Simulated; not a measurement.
Results of a calculation; reference values are marked as such.
All-electron atom: Nd3+ in [Xe] 4f3.

Code: a radial shooting solver on a logarithmic mesh with Libxc functionals. Model: Dirac Kohn-Sham, Wu-Cohen GGA, spin-unpolarised, spherical densities, point nucleus; open shells fill j = l - 1/2 first.

Energy parts (eV):
part                      energy
total                 -261979.77
kinetic                282560.40
electron-nucleus      -638470.42
Hartree                 99951.41
exchange-correlation    -6021.15

Orbitals (lengths in bohr, moments of r in powers of bohr; r(90%) holds 90 % of the orbital's charge):
orbital  occ.  eigenvalue (eV)  r(90%)      <r^4>   <1/r>      <r>
1s1/2       2        -43388.50  0.0426  1.527e-06   66.05  0.02363
2s1/2       2        -7040.183   0.156  0.0002481   15.63   0.1005
2p1/2       2        -6662.694   0.139  0.0001551   15.62  0.08422
2p3/2       4        -6142.596   0.147  0.0001967   14.03  0.09063
3s1/2       2        -1551.845   0.391   0.009940   5.662   0.2660
3p1/2       2        -1390.560   0.384   0.009172   5.577   0.2557
3p3/2       4        -1286.777   0.402    0.01097   5.180   0.2681
3d3/2       4        -1005.585   0.375   0.008226   5.050   0.2395
3d5/2       6        -983.1565   0.380   0.008696   4.950   0.2434
4s1/2       2        -333.0372   0.871     0.2507   2.357   0.6064
4p1/2       2        -272.1122   0.906     0.2907   2.253   0.6225
4p3/2       4        -249.4502   0.946     0.3463   2.121   0.6505
4d3/2       4        -149.1961    1.05     0.5190   1.904   0.6978
4d5/2       6        -145.1718    1.06     0.5490   1.871   0.7077
5s1/2       2         -67.3948    2.06      7.772  0.9273    1.436
5p1/2       2         -50.4133    2.31      12.19  0.8270    1.592
5p3/2       4         -47.0099    2.41      14.65  0.7828    1.668
4f5/2       3         -30.9863    1.65      3.597   1.345   0.9684
4f7/2       0         -30.5240    1.67      3.755   1.333   0.9781
5d3/2       0         -24.2746    3.35      52.69  0.5710    2.244
5d5/2       0         -23.9114    3.39      55.48  0.5626    2.274
6s1/2       0         -21.1754    4.63      200.2  0.3927    3.281

The highest occupied level is 4f5/2 at -30.986 eV. The density falls to 0.001 e/bohr^3 at r = 3.38 bohr.

Cost: the run behind this needed 0.16 s on one thread (processor not recorded).
